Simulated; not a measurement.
BC₄, relaxed as a doublet with UKS r2SCAN-D4/def2-SVP, starting from the GFN1-xTB geometry. Force threshold 0.02 eV/Å.

The charge 0 doublet is spin-contaminated (final ⟨S²⟩ up to 0.86, 0.75 for a pure state). The structure comes from a short search, and lower isomers may exist.

Start:

```xyz
5

B    -2.1940   -0.5213    1.4073
C     2.1200    0.5027   -1.3578
C    -1.0299   -0.2416    0.6592
C     1.1006    0.2608   -0.7056
C     0.0032   -0.0006   -0.0031
```

```tsv
step	energy (eV)	largest force component (eV/Å)	SCF passes
1	-4808.5462	5.585	62
2	-4808.7369	1.067	50
3	-4808.7455	0.059	50
4	-4808.7456	0.002	45
```

Force components are those of the run's own axes.

End:

```xyz
5

B    -2.189   -0.519    1.403
C     2.149    0.509   -1.377
C    -1.050   -0.249    0.673
C     1.082    0.257   -0.694
C     0.008    0.002   -0.005
```

By distances, no bond broke or formed. The bond that changes most is C2–C4, from 1.23 to 1.29 Å (atoms count from 1).

No frequencies were taken in this run, so the end may be a saddle point.

It took 6 s on 4 threads of Intel Xeon Platinum 8259CL on a shared host.
